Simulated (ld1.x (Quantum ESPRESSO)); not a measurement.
# Building the ultrasoft potential for U (Z = 92) (LDA (PZ), fully relativistic).

```
Element                 : uranium
Generator               : ld1.x (Quantum ESPRESSO) 7.5
Type                    : ultrasoft
Functional              : LDA (PZ)
Relativity              : fully relativistic
Frozen core             : [Xe] 4f14 5d10
Valence charge          : 14
Reference configuration : 5f3 6s2 6p6 6d1 7s2 7p0
Partial waves           : 6s (bound): rcut 2.10, rcutus 2.90 bohr; 7s (bound): rcut 2.10, rcutus 2.90 bohr; 6p (bound): rcut 2.35, rcutus 2.45 bohr; 7p (bound, empty): rcut 2.35, rcutus 2.45 bohr; 6d (bound): rcut 2.65, rcutus 2.80 bohr; 6d channel at 0.35 Ry: rcut 2.65, rcutus 2.80 bohr; 5f (bound): rcut 1.70, rcutus 2.25 bohr; 5f channel at 0.85 Ry: rcut 1.70, rcutus 2.25 bohr
Local potential         : all-electron potential smoothed inside 2.65 bohr (lloc = -2)
Core correction         : none
Augmentation charge     : PSQ, radius 1.80 bohr
```

Open shells are filled in proportion to 2j + 1 (rel_dist='average').

All-electron outer shells of the reference configuration (LDA (PZ), scalar-relativistic, ld1.x):

```json
{"shell": "5p", "level (eV)": "-207.17", "outermost node (bohr)": "0.41", "outermost maximum (bohr)": "0.71"}
{"shell": "5d", "level (eV)": "-99.00", "outermost node (bohr)": "0.43", "outermost maximum (bohr)": "0.80"}
{"shell": "6s", "level (eV)": "-48.09", "outermost node (bohr)": "0.78", "outermost maximum (bohr)": "1.35"}
{"shell": "6p", "level (eV)": "-23.37", "outermost node (bohr)": "0.89", "outermost maximum (bohr)": "1.61"}
{"shell": "7s", "level (eV)": "-4.40", "outermost node (bohr)": "1.75", "outermost maximum (bohr)": "3.46"}
{"shell": "5f", "level (eV)": "-3.48", "outermost node (bohr)": "0.44", "outermost maximum (bohr)": "1.07"}
{"shell": "6d", "level (eV)": "-2.47", "outermost node (bohr)": "1.07", "outermost maximum (bohr)": "2.41"}
{"shell": "7p", "level (eV)": "-1.22", "outermost node (bohr)": "2.22", "outermost maximum (bohr)": "4.97"}
```

Results:

| Property | Result |
| --- | --- |
| Configuration tests | test run stopped at test 1 of 7 (negative rho) |
| Lowest eigenvalue of the overlap operator | 0.05 (s channel) |
| Density cutoff estimated by the generator | 188 Ry |

An occupied level of the Bessel-basis test differs from the generator's by 0.04 Ry, so cutoffs and ghosts were not judged.

Generation and tests took about 3.9 s on one core of a shared server CPU.
